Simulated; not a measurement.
Reaction (substitution at a C–Si bond): `NC(=S)[SiH2][SiH3]` + CH₃NH₂ → `CNC(N)=S` + `[SiH3][SiH3]`

Gas-phase electronic energies from the program, PBE0-D4/def2-TZVP geometries. CCSD(T)/CBS adds triple-zeta CCSD(T) − MP2 to the extrapolated MP2 energy (def2 sets, frozen cores). DFT in def2-TZVPP. B3LYP here is the variant with VWN-RPA as its local correlation; programs differ in this. Each species was taken in one conformer, which may not be the lowest.

`NC(=S)[SiH2][SiH3]`:

Cartesian coordinates in Å:
```
N 0.981 1.864 -1.149
C 0.057 1.263 -0.400
S -1.535 1.683 -0.387
Si 0.530 -0.169 0.746
Si -1.044 -1.864 0.430
H 0.714 2.626 -1.755
H 1.945 1.577 -1.130
H 1.924 -0.623 0.436
H 0.532 0.359 2.134
H -0.508 -3.141 0.978
H -1.282 -2.035 -1.027
H -2.315 -1.540 1.123
```

CH₃NH₂:

Cartesian coordinates in Å:
```
C 0.342 0.434 0.133
N -0.559 -0.519 -0.492
H 0.646 0.190 1.161
H -0.130 1.419 0.151
H 1.248 0.526 -0.470
H -1.411 -0.611 0.046
H -0.136 -1.438 -0.528
```

`CNC(N)=S`:

```xyz
11

C    -0.409    1.332   -0.199
N     0.157    0.170   -0.826
C     0.372   -1.019   -0.231
N     0.049   -1.092    1.079
S     0.974   -2.326   -1.068
H    -0.519    2.116   -0.947
H    -1.401    1.125    0.218
H     0.234    1.726    0.597
H     0.386    0.187   -1.804
H     0.294   -1.944    1.549
H    -0.137   -0.274    1.633
```

`[SiH3][SiH3]`:

Z-matrix (Å, degrees):
```
Si
Si 1 2.338
H 1 1.488 2 110.3
H 1 1.488 2 110.3 3 120.0
H 1 1.488 2 110.3 3 -120.0
H 2 1.488 1 110.3 3 59.9
H 2 1.488 1 110.3 3 179.9
H 2 1.488 1 110.3 3 -60.1
```

```json
{"level": "PBE-D4", "ΔE (kJ/mol)": "-16.7", "difference from CCSD(T)/CBS": "-5.4"}
{"level": "PBE0-D4", "ΔE (kJ/mol)": "-22.2", "difference from CCSD(T)/CBS": "-10.9"}
{"level": "ωB97X-V", "ΔE (kJ/mol)": "-26.0", "difference from CCSD(T)/CBS": "-14.7"}
{"level": "ωB97M-V", "ΔE (kJ/mol)": "-20.0", "difference from CCSD(T)/CBS": "-8.7"}
{"level": "B2PLYP", "ΔE (kJ/mol)": "-19.0", "difference from CCSD(T)/CBS": "-7.7"}
{"level": "B3LYP", "ΔE (kJ/mol)": "-23.2", "difference from CCSD(T)/CBS": "-11.9"}
{"level": "CCSD(T)/def2-TZVPP", "ΔE (kJ/mol)": "-14.1", "difference from CCSD(T)/CBS": "-2.8"}
{"level": "MP2/def2-QZVPP", "ΔE (kJ/mol)": "-11.9", "difference from CCSD(T)/CBS": "-0.6"}
{"level": "SCS-MP2/def2-QZVPP", "ΔE (kJ/mol)": "-12.8", "difference from CCSD(T)/CBS": "-1.5"}
{"level": "MP2/CBS(def2)", "ΔE (kJ/mol)": "-10.8", "difference from CCSD(T)/CBS": "0.5"}
{"level": "CCSD(T)/CBS", "ΔE (kJ/mol)": "-11.3", "difference from CCSD(T)/CBS": "0"}
```

Largest T1 diagnostic among the species: 0.017.

The D4 term adds +4.9 kJ/mol with B3LYP and +2.8 kJ/mol with PBE0; it sums over pairs of atoms, weighted by their polarisabilities, and B3LYP, whose exchange is more repulsive, gets the larger term. From PBE to PBE0 (25 % exact exchange), in def2-TZVPP and without D4, ΔE moves by −5.4 kJ/mol.

CCSD(T)/CBS has its own doubt, a few kJ/mol and more with outer-core shells, so smaller differences from it don't rank the levels.

Wall times of runs on species here (7 to 12 atoms): PBE-D4/def2-TZVPP single point (4 runs), 1.1 to 3.6 s each; B97M-V/def2-TZVPP single point (3 runs), 3.6 to 12 s each; wB97X-V/def2-TZVPP single point (4 runs), 3.4 to 12 s each; MP2/def2-QZVPP single point (4 runs), 4.9 to 32 s each; PBE0-D4/def2-TZVP relaxation (4 runs), 4.4 to 67 s each; CCSD(T)/def2-TZVPP single point (4 runs), 6.5 s to 3.8 min each. They ran on 2 to 4 threads of Arm Neoverse V1 (where recorded). Some hosts were shared with other jobs. The program was a development build.
